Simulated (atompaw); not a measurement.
chlorine (Cl) PAW (atompaw): all-electron and pseudo phase curves

| Property | Result |
| --- | --- |
| Element | chlorine (Cl) |
| Generator | atompaw 4.2.0.5 |
| Type | PAW |
| Functional | PBE |
| Relativity | non-relativistic |
| Frozen core | [Ne] |
| Valence charge | 7 |
| Reference configuration | 3s2 3p5 |
| Partial waves | 3s (bound): rc 1.65 bohr; 3s channel at -0.55 Ry: rc 1.20 bohr; 3p (bound): rc 1.65 bohr; 3p channel at 0.05 Ry: rc 1.65 bohr |
| Local potential | troulliermartins scheme with l = 2 at -0.5 Ry, radius 1.55 bohr |
| Core correction | smooth core density matched at 1.60 bohr |
| Augmentation charge | besselshape compensation charge, radius 1.40 bohr; PAW radius 1.65 bohr; waves and projectors: custom polynom2 7 10 vanderbiltortho |

The phase is arctan(r·u′/u) with u = r·R(r), unwrapped; energies in Ry, scanned from -4 to 5 Ry. A pole is an energy at which the radial function vanishes at the test radius. The pseudo phase is shifted by a multiple of π to meet the all-electron one at the reference energy, and phase errors are pseudo minus all-electron; the curves can meet again beyond the range given. Levels narrower than the energy grid can be missing from the lists of poles.

Q: For each channel, where are the poles, and over which energies does the pseudopotential scatter like the atom?

A:

```csv
channel,radius (bohr),reference energy (Ry),"poles, all-electron","poles, pseudo",unbroken range about the reference energy with phases within 0.05 rad,phase error 1 Ry above the reference energy (rad)
s,1.65,-1.51,1.68,1.67,the whole range,+0.000
p,1.65,-0.63,2.95,2.95,the whole range,-0.000
```

Phases in the p channel:

```json
{"E (Ry)": "-4.00", "all-electron": "1.174", "pseudo": "1.174"}
{"E (Ry)": "-3.76", "all-electron": "1.153", "pseudo": "1.153"}
{"E (Ry)": "-3.52", "all-electron": "1.129", "pseudo": "1.129"}
{"E (Ry)": "-3.28", "all-electron": "1.101", "pseudo": "1.100"}
{"E (Ry)": "-3.04", "all-electron": "1.067", "pseudo": "1.067"}
{"E (Ry)": "-2.80", "all-electron": "1.027", "pseudo": "1.026"}
{"E (Ry)": "-2.56", "all-electron": "0.977", "pseudo": "0.977"}
{"E (Ry)": "-2.32", "all-electron": "0.916", "pseudo": "0.916"}
{"E (Ry)": "-2.08", "all-electron": "0.837", "pseudo": "0.837"}
{"E (Ry)": "-1.84", "all-electron": "0.735", "pseudo": "0.735"}
{"E (Ry)": "-1.60", "all-electron": "0.600", "pseudo": "0.600"}
{"E (Ry)": "-1.36", "all-electron": "0.420", "pseudo": "0.420"}
{"E (Ry)": "-1.12", "all-electron": "0.186", "pseudo": "0.186"}
{"E (Ry)": "-0.88", "all-electron": "-0.094", "pseudo": "-0.094"}
{"E (Ry)": "-0.64", "all-electron": "-0.386", "pseudo": "-0.386"}
{"E (Ry)": "-0.40", "all-electron": "-0.645", "pseudo": "-0.645"}
{"E (Ry)": "-0.16", "all-electron": "-0.852", "pseudo": "-0.852"}
{"E (Ry)": "0.08", "all-electron": "-1.008", "pseudo": "-1.008"}
{"E (Ry)": "0.32", "all-electron": "-1.126", "pseudo": "-1.126"}
{"E (Ry)": "0.56", "all-electron": "-1.216", "pseudo": "-1.216"}
{"E (Ry)": "0.80", "all-electron": "-1.286", "pseudo": "-1.286"}
{"E (Ry)": "1.04", "all-electron": "-1.342", "pseudo": "-1.342"}
{"E (Ry)": "1.28", "all-electron": "-1.388", "pseudo": "-1.388"}
{"E (Ry)": "1.52", "all-electron": "-1.426", "pseudo": "-1.426"}
{"E (Ry)": "1.76", "all-electron": "-1.458", "pseudo": "-1.459"}
{"E (Ry)": "2.00", "all-electron": "-1.487", "pseudo": "-1.487"}
{"E (Ry)": "2.24", "all-electron": "-1.511", "pseudo": "-1.511"}
{"E (Ry)": "2.48", "all-electron": "-1.533", "pseudo": "-1.534"}
{"E (Ry)": "2.72", "all-electron": "-1.553", "pseudo": "-1.554"}
{"E (Ry)": "2.96", "all-electron": "-1.571", "pseudo": "-1.572"}
{"E (Ry)": "3.20", "all-electron": "-1.588", "pseudo": "-1.589"}
{"E (Ry)": "3.44", "all-electron": "-1.604", "pseudo": "-1.605"}
{"E (Ry)": "3.68", "all-electron": "-1.619", "pseudo": "-1.620"}
{"E (Ry)": "3.92", "all-electron": "-1.634", "pseudo": "-1.634"}
{"E (Ry)": "4.16", "all-electron": "-1.647", "pseudo": "-1.648"}
{"E (Ry)": "4.40", "all-electron": "-1.661", "pseudo": "-1.662"}
{"E (Ry)": "4.64", "all-electron": "-1.675", "pseudo": "-1.676"}
{"E (Ry)": "4.88", "all-electron": "-1.688", "pseudo": "-1.690"}
```

The atompaw run behind this took 0.31 s of wall time on one thread (processor not recorded).
